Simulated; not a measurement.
Values are calculated unless marked as measured or tabulated.
Species: neutral roentgenium. Configuration: [Rn] 5f14 6d10 7s1 (a chosen configuration; the ground configuration is not known).

Code: a radial shooting solver on a logarithmic mesh with Libxc functionals. Model: non-relativistic Kohn-Sham, r2SCAN, spin-polarised, spherical densities, point nucleus; open shells are filled with parallel spins first (spin-orbit coupling, left out, can overturn this in heavy ions); meta-GGA in the generalised Kohn-Sham scheme; relativity is left out, which matters for an element this heavy.

Energy parts (hartree):
| part | energy |
|---|---|
| total | -40082.1192 |
| kinetic | 40075.5076 |
| electron-nucleus | -95033.2735 |
| Hartree | 15468.4395 |
| exchange-correlation | -592.7928 |

Orbitals (lengths in bohr, moments of r in powers of bohr; r(90%) holds 90 % of the orbital's charge):
| orbital | occ. | eigenvalue (hartree) | r(90%) |
|---|---|---|---|
| 1s up | 1 | -5456.161 | 0.0242 |
| 1s down | 1 | -5456.161 | 0.0242 |
| 2s down | 1 | -984.5925 | 0.0865 |
| 2s up | 1 | -984.5923 | 0.0865 |
| 2p down | 3 | -958.1708 | 0.0766 |
| 2p up | 3 | -958.1707 | 0.0766 |
| 3s up | 1 | -264.7805 | 0.202 |
| 3s down | 1 | -264.7805 | 0.202 |
| 3p up | 3 | -251.3451 | 0.194 |
| 3p down | 3 | -251.3451 | 0.194 |
| 3d down | 5 | -226.2502 | 0.173 |
| 3d up | 5 | -226.2501 | 0.173 |
| 4s up | 1 | -74.35033 | 0.406 |
| 4s down | 1 | -74.35019 | 0.406 |
| 4p up | 3 | -67.72221 | 0.406 |
| 4p down | 3 | -67.72208 | 0.406 |
| 4d up | 5 | -55.27925 | 0.402 |
| 4d down | 5 | -55.27919 | 0.402 |
| 4f up | 7 | -37.80166 | 0.383 |
| 4f down | 7 | -37.80163 | 0.383 |
| 5s up | 1 | -17.97491 | 0.787 |
| 5s down | 1 | -17.97461 | 0.787 |
| 5p up | 3 | -15.06901 | 0.812 |
| 5p down | 3 | -15.06868 | 0.812 |
| 5d up | 5 | -9.79664 | 0.873 |
| 5d down | 5 | -9.79624 | 0.873 |
| 5f up | 7 | -3.09109 | 1.05 |
| 5f down | 7 | -3.09060 | 1.05 |
| 6s down | 1 | -2.69497 | 1.69 |
| 6s up | 1 | -2.69446 | 1.69 |
| 6p down | 3 | -1.75666 | 1.87 |
| 6p up | 3 | -1.75632 | 1.87 |
| 6d up | 5 | -0.32921 | 2.73 |
| 6d down | 5 | -0.32253 | 2.67 |
| 7s up | 1 | -0.15355 | 5.46 |
| 7s down | 0 | -0.10630 | 5.60 |

The highest occupied level is 7s up at -4.178 eV. The electron density at the nucleus is 9.932e+05 e/bohr^3. The density falls to 0.001 e/bohr^3 at r = 4.56 bohr. Spin moment in Bohr magnetons: 1. Summed over all electrons, <r^2> = 84.54 bohr^2, which gives a Langevin (diamagnetic) susceptibility term of -67 x 10^-6 cm^3/mol. The spin density at the nucleus is 16.10 e/bohr^3 (1s 0.05, 2s 0.03, 3s 0.03, 4s 0.00, 5s -0.02, 6s 0.16, 7s 15.85).

Cost: the calculation behind this took 0.41 s of wall time on one thread (processor not recorded).
